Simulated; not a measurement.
All-electron atom: the iridium ion Ir9+ in [Xe] 4f14. Calculated with a radial shooting solver on a logarithmic mesh with Libxc functionals: scalar-relativistic Kohn-Sham, PW91, spin-unpolarised, spherical densities, point nucleus.

X-ray form factor f0, the Fourier transform of the density (f0(0) = 68):

sin(theta)/lambda (1/angstrom),f0 (electrons)
0.05,67.646
0.1,66.607
0.15,64.957
0.2,62.802
0.25,60.270
0.3,57.496
0.4,51.699
0.5,46.145
0.6,41.189
0.8,33.198
1,27.214
1.25,21.831
1.5,18.290
2,14.347

The run behind this needed 0.2 s of wall time on one thread (processor not recorded).
